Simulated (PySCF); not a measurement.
Two-component Hartree-Fock for Rf⁹²⁺ (rutherfordium, charge +92)

Start: [Ne] 3s2. Calculated with PySCF 2.14 in an even-tempered Gaussian basis (17 s from 44 bohr⁻², ratio 2.4; 15 p from 57 bohr⁻², ratio 2.4; 4 d from 180 bohr⁻², ratio 2.6; 4 f from 270 bohr⁻², ratio 2.6): generalised Hartree-Fock with the X2C-1e Hamiltonian and a Gaussian nucleus; one run each with spin-orbit coupling (SO) switched off, then screened by Boettger's factors.

| spinor shell | electrons | ε, spin-free (eV) | ε, screened SO (eV) | weight of nominal j (screened SO) | rms radius, screened SO (bohr) |
| --- | --- | --- | --- | --- | --- |
| 1s1/2 | 2 | -168109.8 | -167976.7 | 1.000 | 0.0125 |
| 2s1/2 | 2 | -40848.0 | -40814.0 | 1.000 | 0.0501 |
| 2p1/2 | 2 | -34333.2 | -39934.3 | 1.000 | 0.0414 |
| 3s1/2 | 2 | -16483.3 | -16477.1 | 1.000 | 0.122 |

Where does 2p3/2 lie, and what is the 2p spin-orbit splitting (screened SO)?

At -32579.8 eV, 7354.6 eV above 2p1/2.

```json
{"quantity": "E (hartree)", "spin-free": "-25443.56848", "screened SO": "-25602.11519"}
{"quantity": "M_J", "spin-free": "0", "screened SO": "0"}
{"quantity": "⟨J²⟩", "spin-free": "0.000", "screened SO": "0.000"}
{"quantity": "⟨L²⟩", "spin-free": "0.000", "screened SO": "0.182"}
{"quantity": "⟨S²⟩", "spin-free": "0.000", "screened SO": "0.182"}
```

Breit and QED terms are absent; they matter most for the inner s and p1/2 levels.

Densities and radii are taken from the X2C orbitals without a picture-change correction, which distorts them close to the nucleus.

Without spin-orbit coupling the j labels of p, d and f shells carry no meaning; the spin-free column gives the mean over the occupied spinors of each nl shell.
